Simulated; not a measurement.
Computed with an electronic-structure code on PBE0-D4/def2-TZVP structures; ΔE is electronic, products minus reactants. CBS: MP2 limit from def2 TZ/QZ plus the TZ coupled-cluster correction, frozen cores. Functionals use def2-TZVPP. HSE06 is defined as in plane-wave codes. No spin–orbit coupling; open shells (•) take unrestricted orbitals. Spin–orbit coupling would lower the free atoms: strongly for I. Elements past krypton have def2 core potentials. For I outer-core shells are correlated without core-valence functions, so the limit isn't a true one: a few kJ/mol of doubt a bond, and 10 to 20 or more in all where bonds break to atoms.

Reaction (homolysis of the C–I bond): `CC(C)I` → `C[CH]C`• + I•

`CC(C)I`:

Z-matrix (Å, degrees):
```
C
C 1 1.510
H 1 1.090 2 111.9
H 1 1.092 2 111.1 3 121.3
H 1 1.096 2 109.1 3 -119.8
C 2 1.510 1 113.5 3 179.7
I 2 2.172 1 109.5 3 -57.7
H 2 1.090 1 110.8 3 54.2
H 6 1.090 2 111.9 1 -179.7
H 6 1.092 2 111.1 1 59.0
H 6 1.096 2 109.1 1 -59.9
```

`C[CH]C`•:

Z-matrix (Å, degrees):
```
C
C 1 1.481
H 1 1.092 2 112.2
H 1 1.096 2 111.4 3 121.4
H 1 1.102 2 111.9 3 -120.3
C 2 1.481 1 120.7 3 -169.3
H 2 1.084 1 119.0 3 23.9
H 6 1.102 2 111.9 1 -70.4
H 6 1.096 2 111.4 1 47.9
H 6 1.092 2 112.2 1 169.3
```

CCSD(T)/CBS gives +2.95 eV.

Problem. Another level gave +2.44 eV. Which?
A. ωB97M-V/def2-TZVPP
B. r2SCAN0/def2-TZVPP
C. r2SCAN/def2-TZVPP
D. HSE06/def2-TZVPP

Solution. B. r2SCAN0 2.44, HSE06 2.60, ωB97M-V 2.67, r2SCAN 2.53 eV.

Largest T1 diagnostic among the species: 0.011.

Leaving LDA and LC-ωPBE aside and taking each functional with its dispersion term where it has one, the values, not all of them listed here, spread over 0.37 eV, from BHLYP-D4 to PBE-D4. LDA lies +0.71 eV from PBE without D4, its usual overbinding. From PBE to PBE0 (25 % exact exchange), in def2-TZVPP and without D4, ΔE moves by −0.10 eV: exact exchange takes away binding that semilocal exchange gives to molecules. At CCSD(T), def2-SVP lies −0.48 eV from the extrapolated value and def2-TZVPP −0.19 eV: correlation converges slowly with the basis, and small sets miss more of it in the bonded molecule than in its fragments.

CCSD(T)/CBS has its own doubt, a few kJ/mol and more with outer-core shells, so smaller differences from it don't rank the levels.

Wall times of runs on species here (10 to 11 atoms): LC-wPBE/def2-TZVPP single point, 2.1 s on 4 threads; PBE0-D4/def2-TZVPP single point (2 runs), 2.2 to 3.3 s each on 2 to 4 threads; CCSD(T)/def2-SVP single point (2 runs), 4.9 to 5.5 s each on 2 to 4 threads; B97M-V/def2-TZVPP single point (2 runs), 8 to 9 s each on 2 to 4 threads; PBE0-D4/def2-TZVP relaxation (2 runs), 19 to 21 s each on 2 to 4 threads; CCSD(T)/def2-TZVPP single point (2 runs), 2.6 to 6.4 min each on 2 to 4 threads. The processor was Arm Neoverse V2 (where recorded). Some hosts were shared, so the times are rough. The program was a development build.
